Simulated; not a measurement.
# Worked example: C4H3F3 + C3H4F2 → C4H4F2 + C3H3F3

Species: C4H3F3 `FC1=CCC1(F)F`, singlet; C3H4F2 `C=CC(F)F`, singlet; C4H4F2 `FC1=CCC1F`, singlet; C3H3F3 `C=C(F)C(F)F`, singlet. The partners trade F for H; both sit on C, so the bond types are kept.

Shapes, held fixed at every level: PBE0-D4/def2-TZVP. Flexible molecules stand in one conformer, not always the lowest. Programs: an electronic-structure code. The zero-point and thermal change to 298 K, harmonic and unscaled (PBE0-D4/def2-TZVP), is +0.6 kJ/mol.

At CCSD(T)/CBS estimate; 1 Eh = 2625.50 kJ/mol:

```
species  energy (Eh)
 C4H3F3  -453.322206
 C3H4F2  -316.118527
 C4H4F2  -354.129097
 C3H3F3  -415.299237
```

Task: Work out ΔH(298 K) of the reaction at this level.

Result: 
1. Products less reactants: (-354.129097) + (-415.299237) − [(-453.322206) + (-316.118527)] = 0.012399 Eh = +32.6 kJ/mol.
2. With the thermal change: +32.6 + (+0.6) = +33.2 kJ/mol.

Other levels give +25.6 (PBE-D4/def2-TZVPP) to +37.0 kJ/mol (HF/def2-TZVPP). No measured value is set beside it here. The CBS estimate extrapolates MP2 from def2-TZVPP and def2-QZVPP and adds CCSD(T) − MP2 in the triple-zeta set, cores frozen.

Cost: 16 of the runs behind this (inputs of 9 to 10 atoms) took 1.9 s to 5.6 min of wall time each (median 44 s), on 2 to 4 threads of Arm Neoverse V1 or Arm Neoverse V2 (where recorded). Some hosts were shared with other jobs. The program was a development build.
